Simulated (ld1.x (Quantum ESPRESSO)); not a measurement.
## curium PAW: all-electron and pseudo phase curves

curium, PAW, made with ld1.x (Quantum ESPRESSO) 7.5 (LDA (PZ), fully relativistic). Core [Xe] 4f14 5d10, reference 5f7 6s2 6p6 6d1 7s2 7p0. Waves: 6s (bound): rcut 1.95, rcutus 2.30 bohr; 7s (bound): rcut 1.95, rcutus 2.30 bohr; 6p (bound): rcut 2.20, rcutus 2.85 bohr; 7p (bound, empty): rcut 2.20, rcutus 2.85 bohr; 6d (bound): rcut 3.10, rcutus 4.20 bohr; 6d channel at 3.75 Ry: rcut 3.10, rcutus 4.20 bohr; 5f (bound): rcut 1.00, rcutus 1.25 bohr; 5f channel at 0.05 Ry: rcut 1.00, rcutus 1.25 bohr. Local part: all-electron potential smoothed inside 2.00 bohr (lloc = -2). Core correction: Bessel-smoothed model core, default radius (core density twice the valence density). Augmentation charge: BESSEL, radius 1.00 bohr.

Open shells are filled in proportion to 2j + 1 (rel_dist='average').

The phase is arctan(r·u′/u) with u = r·R(r), unwrapped; energies in Ry, scanned from -6 to 5 Ry. A pole is an energy at which the radial function vanishes at the test radius. The pseudo phase is shifted by a multiple of π to meet the all-electron one at the reference energy, and phase errors are pseudo minus all-electron; the curves can meet again beyond the range given. Levels narrower than the energy grid can be missing from the lists of poles.

```csv
channel,radius (bohr),reference energy (Ry),"poles, all-electron","poles, pseudo",unbroken range about the reference energy with phases within 0.05 rad,phase error 1 Ry above the reference energy (rad)
s,4.56,-0.35,"0.02, 2.77","0.02, 2.58, 4.82",below 1.1,-0.004
p1/2,4.56,-0.13,"0.52, 3.42","0.51, 3.51",below 1.6,-0.004
d3/2,4.56,-0.19,"-0.05, 1.98","-0.05, 2.00",below 0.5,+0.333
d5/2,4.56,-0.15,"0.02, 2.08","0.03, 2.09",below 0.6,+0.193
f7/2,4.56,-0.45,"1.49, 4.06","1.49, 4.07",the whole range,+0.000
```

The ghost test of this file was not conclusive.

Phases in the s channel:

```csv
E (Ry),all-electron,pseudo
-6.00,1.478,1.478
-5.48,1.474,1.474
-4.96,1.468,1.468
-4.44,1.462,1.462
-3.92,1.454,1.454
-3.40,1.444,1.444
-2.88,1.431,1.431
-2.36,1.413,1.413
-1.84,1.385,1.385
-1.32,1.331,1.331
-0.80,1.159,1.159
-0.28,-1.222,-1.222
0.24,-1.667,-1.667
0.76,-1.894,-1.901
1.28,-3.533,-3.656
1.80,-4.514,-4.536
2.32,-4.654,-4.672
2.84,-4.720,-4.750
3.36,-4.776,-4.868
3.88,-4.856,-7.174
4.40,-5.119,-7.784
4.92,-7.324,-7.866
```

Timing: the run behind this took 3.6 s of wall time on one thread (processor not recorded).
